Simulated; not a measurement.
Two structures of CH5AlO2, singlet, reached by relaxing down either side of one saddle point (PBE0-D4/def2-TZVP). Energies are electronic, without zero-point energy. Program: an electronic-structure code. Basis: def2-TZVPP and def2-QZVPP. Cores are frozen in the correlated methods. Extrapolation: Hartree–Fock as exp(−7.88 √X), correlation as X^−2.97. First:

```
9
angstrom
Al -0.4752 0.1498 -0.1959
C 1.1744 -0.2967 0.7206
O -0.8042 -0.1959 -1.8269
H -0.1911 -0.6382 -2.4102
O -1.6957 0.9426 0.6716
H 1.9052 -0.7807 0.0689
H 0.9777 -0.9681 1.5616
H 1.6381 0.6016 1.1382
H -2.5294 1.1857 0.2722
```

Second:

| atom | x (Å) | y (Å) | z (Å) |
| --- | --- | --- | --- |
| Al1 | -1.0691 | 0.3242 | -0.7667 |
| C2 | 1.1582 | -0.5700 | 0.3235 |
| O3 | -1.0180 | -0.3349 | -2.2222 |
| H4 | 0.8055 | -0.7968 | -0.6972 |
| O5 | -1.4847 | 1.1789 | 0.6247 |
| H6 | 2.1275 | -0.0820 | 0.2352 |
| H7 | 1.2457 | -1.5141 | 0.8587 |
| H8 | 0.5104 | 0.0880 | 0.9187 |
| H9 | -2.2756 | 1.7067 | 0.7253 |

Task: Which bonds change from the first to the second?

Result: CH₅AlO₂ ([CH3][Al]([OH])[OH]) → AlHO₂ ([O][Al][OH]) + CH₄; bonds formed: C2–H4; bonds broken: Al1–C2, O3–H4.

Task: Give the saddle point's structure and its height above each. (Judge from chemistry; the value comes from the calculation.)

Result: By the calculation: 3.034 eV above the first and 0.525 eV above the second (CCSD(T) at an estimated basis limit (MP2 extrapolated from triple and quadruple zeta, plus CCSD(T) − MP2 in triple zeta)).
```xyz
9
angstrom
Al -0.8622 0.2342 -0.4808
C 1.0669 -0.3921 0.2524
O -0.5200 -0.3498 -1.9575
H 0.5826 -0.5316 -0.9347
O -1.6987 0.9693 0.7759
H 1.9910 -0.8715 -0.0761
H 0.6731 -0.9982 1.0735
H 1.3451 0.6007 0.6189
H -2.5781 1.3393 0.7285
```

T1 diagnostic: at most 0.022. The start structure is not quite a true minimum (one mode of 32i cm⁻¹).

Labels in which every atom is bracketed show which atoms are joined, not bond orders.

For scale, one of the runs: CCSD(T)/def2-TZVPP, 205 basis functions, launched by `dft run in.yaml --threads 4 --pin off --events-out ev --progress --plain --max-ram 9574MiB`. Time: 42 s of wall clock on 4 CPU threads of an Arm Neoverse V2; the host was shared. Peak host memory: 2.7 GiB.
